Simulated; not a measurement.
Start from `C[N](C)[Ti]([F])([N](C)C)[N](C)C` and change one atom or group to get `C[N](C)[Ti]([Cl])([N](C)C)[N](C)C`.

PBE0-D4/def2-TZVP geometries, multiplicity 1. Each molecule was computed in one conformer, which needn't be the lowest.

Scalar relativity is left out up to krypton.

```csv
property,`C[N](C)[Ti]([F])([N](C)C)[N](C)C`
HOMO–LUMO gap (ωB97M-V/def2-TZVPP) / eV,9.90
HOMO energy (PBE0/def2-TZVPP) / eV,-6.18
HOMO–LUMO gap (PBE/def2-TZVPP) / eV,3.42
HOMO energy (ωB97M-V/def2-TZVPP) / eV,-8.46
size of the dipole moment (B3LYP/def2-TZVPP) / D,2.31
LUMO energy (PBE0/def2-TZVPP) / eV,-0.59
```

What does the change do to each property? (Estimate.)

Computed: 
```json
{"property": "HOMO–LUMO gap (ωB97M-V/def2-TZVPP) / eV", "`C[N](C)[Ti]([Cl])([N](C)C)[N](C)C`": "10.02", "shift": "0.12"}
{"property": "HOMO energy (PBE0/def2-TZVPP) / eV", "`C[N](C)[Ti]([Cl])([N](C)C)[N](C)C`": "-6.49", "shift": "-0.31"}
{"property": "HOMO–LUMO gap (PBE/def2-TZVPP) / eV", "`C[N](C)[Ti]([Cl])([N](C)C)[N](C)C`": "3.46", "shift": "0.04"}
{"property": "HOMO energy (ωB97M-V/def2-TZVPP) / eV", "`C[N](C)[Ti]([Cl])([N](C)C)[N](C)C`": "-8.79", "shift": "-0.33"}
{"property": "size of the dipole moment (B3LYP/def2-TZVPP) / D", "`C[N](C)[Ti]([Cl])([N](C)C)[N](C)C`": "3.38", "shift": "1.07"}
{"property": "LUMO energy (PBE0/def2-TZVPP) / eV", "`C[N](C)[Ti]([Cl])([N](C)C)[N](C)C`": "-0.87", "shift": "-0.28"}
```

Dipoles are sizes alone; their direction can turn.

B3LYP here is the variant with VWN-RPA as its local correlation; programs differ in this.

Positive LUMOs are unbound, so they and the gaps depend on the basis.

Wall times of runs on species here (29 atoms): PBE0-D4/def2-TZVPP single point (2 runs), 3.5 to 3.8 s each; B97M-V/def2-TZVPP single point (2 runs), 4.5 to 7 s each; wB97M-V/def2-TZVPP single point (2 runs), 6.5 to 8 s each; PBE0-D4/def2-TZVP relaxation (2 runs), 16 to 22 s each. They ran on one NVIDIA H100 GPU, with 11 threads of AMD EPYC 7R13. The hosts were shared, so the times are rough. The program was a development build.
